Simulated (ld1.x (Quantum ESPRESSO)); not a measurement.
# How hard is this Bk RRKJ potential?

- Element: berkelium (Bk)
- Generator: ld1.x (Quantum ESPRESSO) 7.5
- Type: norm-conserving RRKJ (Kleinman–Bylander form)
- Functional: BLYP
- Relativity: scalar-relativistic
- Frozen core: [Xe] 4f14 5d10 6s2
- Valence charge: 17
- Reference configuration: 5f9 6p6 6d0 7s1.5 7p0.5
- Partial waves: 6p (bound): rc 2.35 bohr; 6d (bound, empty): rc 3.40 bohr; 5f (bound): rc 1.60 bohr; 7s (bound): rc 3.40 bohr
- Local potential: the s channel
- Core correction: a·sin(br)/r model core inside 0.90 bohr

Occupied shells without a wave of their own: 7p. They enter only through the test configuration that unscreens the potential, and ld1.x also counts them in the model core charge.

The pseudo-atom Hamiltonian at the reference potential is diagonalised in spherical Bessel functions j_l(qr) that vanish at 20 bohr, with q² up to the cutoff. All-electron valence levels (Ry): 6p -1.7969, 7p -0.0881, 6d -0.1065, 5f -0.3124, 7s -0.3269.

Task: How do the lowest levels (Ry) of each channel move with the cutoff, and are there ghosts?

Result:

```csv
cutoff (Ry),p #1,p #2,d #1,f #1,s #1,Σ f·Δε (mRy)
8,-1.7621,-0.0759,-0.1005,0.0751,-0.3258,3698.8
12,-1.7858,-0.0760,-0.1064,0.0751,-0.3268,3554.6
18,-1.7921,-0.0762,-0.1065,0.0751,-0.3269,3517.0
25,-1.7967,-0.0762,-0.1065,0.0751,-0.3269,3489.4
35,-1.7968,-0.0762,-0.1065,0.0751,-0.3269,3488.1
50,-1.7969,-0.0762,-0.1065,0.0588,-0.3269,3341.0
60,-1.7969,-0.0762,-0.1065,-0.2077,-0.3269,942.8
80,-1.7969,-0.0762,-0.1065,-0.3111,-0.3269,12.1
100,-1.7969,-0.0762,-0.1065,-0.3120,-0.3269,3.3
120,-1.7969,-0.0762,-0.1065,-0.3124,-0.3269,0.4
160,-1.7969,-0.0762,-0.1065,-0.3124,-0.3269,0.1
400,-1.7969,-0.0762,-0.1065,-0.3124,-0.3269,0.0
```

Result: no extra level below or beside the all-electron valence levels (p, d, f, s tested); 10 mRy is reached at 90 Ry and 1 mRy at 120 Ry.

ld1.x takes every shell without a wave as core, so the model core holds the 7p electrons as well and exchange and correlation see them twice. This cancels in the reference configuration, but the file is broken for other ones, and its errors say nothing about a proper core correction. 3 of 7 tests not solved or not reliable.

Run time: the run behind this took 10 s on one thread (processor not recorded).
